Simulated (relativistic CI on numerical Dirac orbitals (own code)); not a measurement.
# Forbidden lines of Lv28+

Computed by Dirac-Coulomb-Breit CI, separate exchange-only KLI orbitals for each configuration, model QED (radiative potential, 1s self-energy scaled to tabulated hydrogen-like ionisation energies up to Z = 110 and extrapolated), unscaled Slater integrals (own radial code, finite nucleus).

Configurations in the expansion (outside the closed core [Kr] 4d10 4f14 5p6 5d10): 5s2 5f8 6s2, 5s2 5f10, 5s2 5f9 6s, 5s2 5f8 6s 6p, 5s2 5f6 6s2 6p2, 5s2 5f7 6s2 7s, 5s 5f9 6s2, 5f10 6s2. The list is cut by size and lacks configurations that can hold low levels.

| λ vac (nm) | Lower | Upper | Type | A (s⁻¹) | log gf |
| --- | --- | --- | --- | --- | --- |
| 101.30 | 5s2 5f8 6s2 5G_6 [1] | 5s2 5f8 6s2 3H_5 [16] | M1 | 3.65e+03 | -5.21 |
| 107.58 | 5s2 5f8 6s2 3P_2 [3] | 5s2 5f8 6s2 3F_2 [24] | M1 | 4.69e+03 | -5.39 |
| 108.77 | 5s2 5f8 6s2 3F_4 [2] | 5s2 5f8 6s2 3H_5 [16] | M1 | 3.42e+03 | -5.18 |
| 108.92 | 5s2 5f8 6s2 5G_6 [1] | 5s2 5f8 6s2 3G_5 [12] | M1 | 5.32e+03 | -4.98 |
| 110.65 | 5s2 5f8 6s2 3F_4 [2] | 5s2 5f8 6s2 3F_3 [15] | M1 | 2.53e+03 | -5.49 |
| 118.24 | 5s2 5f8 6s2 7F_5 [5] | 5s2 5f8 6s2 7F_5 [34] | M1 | 7.40e+03 | -4.77 |
| 119.70 | 5s2 5f8 6s2 5G_6 [1] | 5s2 5f8 6s2 3I_7 [11] | M1 | 3.46e+03 | -4.95 |
| 126.60 | 5s2 5f8 6s2 7F_6 [6] | 5s2 5f8 6s2 7F_5 [34] | M1 | 2.94e+03 | -5.11 |
| 131.60 | 5s2 5f8 6s2 3P_2 [3] | 5s2 5f8 6s2 3F_2 [18] | M1 | 3.66e+03 | -5.32 |
| 134.43 | 5s2 5f8 6s2 7F_6 [6] | 5s2 5f8 6s2 7F_6 [32] | M1 | 1.60e+04 | -4.25 |
| 138.13 | 5s2 5f8 6s2 7F_3 [7] | 5s2 5f8 6s2 3P_2 [31] | M1 | 1.21e+04 | -4.76 |
| 143.43 | 5s2 5f8 6s2 3F_4 [2] | 5s2 5f8 6s2 5D_4 [9] | M1 | 8.24e+03 | -4.64 |
| 144.03 | 5s2 5f8 6s2 7F_5 [5] | 5s2 5f8 6s2 7F_4 [27] | M1 | 1.05e+04 | -4.53 |
| 160.04 | 5s2 5f8 6s2 7F_3 [7] | 5s2 5f8 6s2 7F_4 [27] | M1 | 3.49e+03 | -4.92 |
| 161.91 | 5s2 5f8 6s2 5G_6 [1] | 5s2 5f8 6s2 7F_6 [6] | M1 | 8.72e+03 | -4.35 |
| 174.47 | 5s2 5f8 6s2 7F_5 [5] | 5s2 5f8 6s2 5G_4 [21] | M1 | 3.37e+03 | -4.86 |
| 177.49 | 5s2 5f8 6s2 3F_4 [2] | 5s2 5f8 6s2 7F_3 [7] | M1 | 6.99e+03 | -4.64 |
| 178.00 | 5s2 5f8 6s2 5G_6 [1] | 5s2 5f8 6s2 7F_5 [5] | M1 | 4.73e+03 | -4.61 |
| 202.44 | 5s2 5f8 6s2 3F_4 [2] | 5s2 5f8 6s2 7F_5 [5] | M1 | 1.72e+03 | -4.93 |
| 209.72 | 5s2 5f8 6s2 3P_2 [3] | 5s2 5f8 6s2 5D_1 [8] | M1 | 5.92e+03 | -4.93 |

Terms are leading LS components. Brackets give the number of a level in order of energy, since labels repeat. The list gives strong lines, with weight on those to low levels, among the lowest 400 of 9554 levels, so that lines to higher ones, which can be the strongest, are missing. Levels whose partners in the same complex of configurations lie outside the list can be far off, and so can their lines. Rates are taken at the computed energies, electric ones in the length gauge.

At this charge transitions that keep the count of f electrons are usually good to a few per cent. Terms inside the open d or f shell come out 10 to 20 % too wide with unscaled integrals. Levels that differ in their count of f electrons can be misplaced by several ten thousand cm⁻¹, since the correlation energy of f electrons is missing or only estimated; rates across such gaps can be off by orders of magnitude.

LS names give the leading component of a level, which can be under half, so a name can repeat, a term be missing and a line seem to break the LS rules.

The calculation behind this took 33 s of wall time on one thread (processor not recorded).
